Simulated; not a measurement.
Geometry (Å), basis def2-TZVP:
```xyz
17

C      2.59186     0.23353     0.85960
C      1.33963     0.63466     0.08654
C      0.48590    -0.57870    -0.32598
C     -0.72759    -0.19424    -1.10379
C     -1.99366    -0.00235    -0.57159
C     -2.36340    -0.15471     0.74722
H      3.18026     1.10773     1.14406
H      2.33303    -0.30599     1.77389
H      3.23194    -0.41934     0.26122
H      0.72411     1.30648     0.69035
H      1.61935     1.19658    -0.80925
H      0.20802    -1.13536     0.57262
H      1.10696    -1.25071    -0.92753
H     -0.59059    -0.00064    -2.16190
H     -2.76902     0.30332    -1.26816
H     -3.38236     0.02065     1.06135
H     -1.65809    -0.45181     1.51129
```

Output of a run of the program:

```
WARN dft: RAYON_NUM_THREADS=12 ignored (pool sized by the plan → 12); use --threads N
Functional definition: PBE0
integrals: 0.19 GiB planned
1564 factors; their error is unknown
0.35 GiB of the device are held for the grids
1.40 GiB of device memory are held for the factors and their scratch space
mean field: 1.75 GiB planned
mean field evaluation 1: about -6381.9890 eV, gradient 5.1e1 eV
mean field evaluation 2: about -6378.3924 eV, gradient 5.6e1 eV
mean field evaluation 4: about -6394.4004 eV, gradient 3.0e0 eV
mean field evaluation 8: about -6394.4515 eV, gradient 1.9e-1 eV
mean field evaluation 16: about -6394.4247 eV, gradient 9.0e-4 eV
mean field -6394.42472933 eV, -234.9907745061 hartree, gradient 6.4e-5 eV, S^2 0.786747; 0 other end points of the search recorded, 0 dependent functions left out
reference -6394.42476626 eV, -234.9907758634 hartree; 24, 23 occupied and 228, 229 virtual orbitals, 1564 factors
Total energy: -6394.42476626 eV, -234.9907758634 hartree
```

Write an input that produces this run.

This is not unique; one that fits is 
Input:
```yaml
crystal:
  periodic: [false, false, false]
  atoms:
    - {symbol: C, position_ang: [2.59185668, 0.23353234, 0.85959796]}
    - {symbol: C, position_ang: [1.33963107, 0.63465522, 0.08654331]}
    - {symbol: C, position_ang: [0.48590429, -0.57869770, -0.32598208]}
    - {symbol: C, position_ang: [-0.72759448, -0.19424485, -1.10378557]}
    - {symbol: C, position_ang: [-1.99365948, -0.00235347, -0.57158579]}
    - {symbol: C, position_ang: [-2.36340410, -0.15470936, 0.74722316]}
    - {symbol: H, position_ang: [3.18025573, 1.10773097, 1.14406005]}
    - {symbol: H, position_ang: [2.33302663, -0.30599380, 1.77389033]}
    - {symbol: H, position_ang: [3.23193730, -0.41933941, 0.26121653]}
    - {symbol: H, position_ang: [0.72411041, 1.30647641, 0.69034943]}
    - {symbol: H, position_ang: [1.61934517, 1.19658044, -0.80924864]}
    - {symbol: H, position_ang: [0.20802208, -1.13535541, 0.57261896]}
    - {symbol: H, position_ang: [1.10695735, -1.25070743, -0.92752898]}
    - {symbol: H, position_ang: [-0.59058924, -0.00064118, -2.16190201]}
    - {symbol: H, position_ang: [-2.76902149, 0.30331743, -1.26815913]}
    - {symbol: H, position_ang: [-3.38235811, 0.02065009, 1.06134568]}
    - {symbol: H, position_ang: [-1.65808991, -0.45181096, 1.51129186]}
basis:
  gaussian:
    orbitals: def2-TZVP
hamiltonian:
  xc: {name: PBE0}
magnetization: {spin_polarized: true, initial_magnetization: 1}
```
